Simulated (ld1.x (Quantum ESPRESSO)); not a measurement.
# Scattering properties, PAW potential for plutonium (Pu)

Pu, PAW, made with ld1.x (Quantum ESPRESSO) 7.5 (LDA (PZ), scalar-relativistic). Core [Xe] 4f14 5d10, reference 5f6 6s2 6p6 6d0 7s2 7p0. Waves: 6s (bound): rcut 2.10, rcutus 2.55 bohr; 7s (bound): rcut 2.10, rcutus 2.55 bohr; 6p (bound): rcut 2.45, rcutus 2.62 bohr; 7p (bound, empty): rcut 2.45, rcutus 2.62 bohr; 6d (bound, empty): rcut 2.40, rcutus 3.30 bohr; 6d channel at 4.65 Ry: rcut 2.40, rcutus 3.30 bohr; 5f (bound): rcut 1.10, rcutus 1.30 bohr; 5f channel at 0.2 Ry: rcut 1.10, rcutus 1.30 bohr. Local part: all-electron potential smoothed inside 2.35 bohr (lloc = -1). Core correction: Bessel-smoothed model core, default radius (core density twice the valence density). Augmentation charge: PSQ, inside the norm-conserving radii.

The phase is arctan(r·u′/u) with u = r·R(r), unwrapped; energies in Ry, scanned from -6 to 5 Ry. A pole is an energy at which the radial function vanishes at the test radius. The pseudo phase is shifted by a multiple of π to meet the all-electron one at the reference energy, and phase errors are pseudo minus all-electron; the curves can meet again beyond the range given. Levels narrower than the energy grid can be missing from the lists of poles.

```
channel  radius (bohr)  reference energy (Ry)  poles, all-electron  poles, pseudo  unbroken range about the reference energy with phases within 0.05 rad  phase error 1 Ry above the reference energy (rad)
      s           3.58                  -0.30          -3.61, 1.03    -3.61, 1.03                                                              below 3.2                                             +0.000
      p           3.58                  -0.08          -1.59, 2.29    -1.59, 2.32                                                              below 4.2                                             +0.002
      d           3.58                  -0.11           0.43, 4.29     0.43, 4.29                                                              below 1.7                                             -0.007
      f           3.58                  -0.16          -0.11, 2.69    -0.11, 2.69                                                              below 4.5                                             -0.000
```

The ghost test of this file was not conclusive. Its overlap operator is not positive definite in a basis up to 400 Ry (lowest eigenvalue p -0.01), so the file is unfit for use: the generalised eigenproblem breaks down once the basis is large enough, and its test numbers describe a broken file.

Phases in the d channel:

```
E (Ry)  all-electron  pseudo
 -6.00         1.455   1.455
 -5.74         1.453   1.453
 -5.48         1.450   1.450
 -5.22         1.447   1.447
 -4.96         1.444   1.443
 -4.70         1.440   1.440
 -4.44         1.436   1.436
 -4.18         1.432   1.431
 -3.92         1.427   1.427
 -3.66         1.422   1.421
 -3.40         1.416   1.415
 -3.14         1.409   1.409
 -2.88         1.401   1.401
 -2.62         1.392   1.392
 -2.36         1.381   1.381
 -2.10         1.369   1.368
 -1.84         1.353   1.352
 -1.58         1.332   1.331
 -1.32         1.303   1.302
 -1.06         1.261   1.260
 -0.80         1.190   1.188
 -0.54         1.034   1.032
 -0.28         0.461   0.459
 -0.02        -1.029  -1.029
  0.24        -1.456  -1.458
  0.50        -1.599  -1.603
  0.76        -1.686  -1.691
  1.02        -1.762  -1.771
  1.28        -1.853  -1.868
  1.54        -1.997  -2.029
  1.80        -2.307  -2.392
  2.06        -3.130  -3.307
  2.32        -4.004  -4.078
  2.58        -4.336  -4.362
  2.84        -4.479  -4.491
  3.10        -4.558  -4.564
  3.36        -4.609  -4.613
  3.62        -4.646  -4.648
  3.88        -4.675  -4.676
  4.14        -4.699  -4.700
  4.40        -4.721  -4.721
  4.66        -4.741  -4.741
  4.92        -4.762  -4.762
```

Run time: the run behind this took 4.7 s on one thread (processor not recorded).
